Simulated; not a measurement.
Results at the PBE0-D4/def2-TZVP geometry: HOMO–LUMO gap (PBE0/def2-TZVPP) 6.85 eV; LUMO energy (ωB97M-V/def2-TZVPP) 0.59 eV; HOMO–LUMO gap (ωB97M-V/def2-TZVPP) 11.02 eV.

Each molecule was computed in one conformer, which needn't be the lowest.

Q: Which molecule gave them?
A. `O=[CH][GeH2][AlH2]`
B. `CC([SiH3])BCl`
C. `C#CCC`
D. `C=C([SeH])CN`

A: B. The others give `C#CCC`: 8.62, 2.55, 12.49; `C=C([SeH])CN`: 6.10, 1.90, 10.17; `O=[CH][GeH2][AlH2]`: 4.49, -0.69, 8.27.

Wall times of runs on species here: PBE0-D4/def2-TZVP vibrational analysis (2 runs), 62 s to 1.9 min each. They ran on 4 threads of Arm Neoverse V1 (where recorded). Some shared hosts; development build.
